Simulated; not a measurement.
Consider the ligand exchange at the Si–S bond: `OC(S)S[SiH3]` + `C[SeH]` → `C[Se][SiH3]` + `OC(S)S`.

Computed with an electronic-structure code on PBE0-D4/def2-TZVP structures; ΔE is electronic, products minus reactants. CCSD(T)/CBS is the MP2 limit (def2-TZVPP, def2-QZVPP) plus CCSD(T) − MP2 in def2-TZVPP, frozen cores. DFT in def2-TZVPP. B3LYP here is the variant with VWN-RPA as its local correlation; programs differ in this. For Se outer-core shells are correlated without core-valence functions, which leaves a few kJ/mol of doubt a bond. Scalar relativity is left out up to krypton. One conformer a species, not always the lowest.

```csv
level,ΔE (eV)
B3LYP-D4,0.00
ωB97M-V,0.00
HF/def2-QZVPP,-0.02
HF/CBS(def2),-0.02
```

Question: What does CCSD(T)/CBS give? (An estimate is asked.)

Answer: Computed: -0.02 eV. The listed levels differ from it by 0.02, 0.02, 0.00, 0.00 eV.

Largest T1 diagnostic among the species: 0.012.

CCSD(T)/CBS has its own doubt, a few kJ/mol and more with outer-core shells, so smaller differences from it don't rank the levels.

Wall-clock times of runs on species here (6 to 11 atoms): PBE0-D4/def2-TZVPP single point (4 runs), 1.5 to 7 s each; CCSD(T)/def2-TZVPP single point (4 runs), 17 s to 2.9 min each. They ran on 2 to 4 threads of Arm Neoverse V2 (where recorded). Some hosts were shared, so the times are rough. The program was a development build.
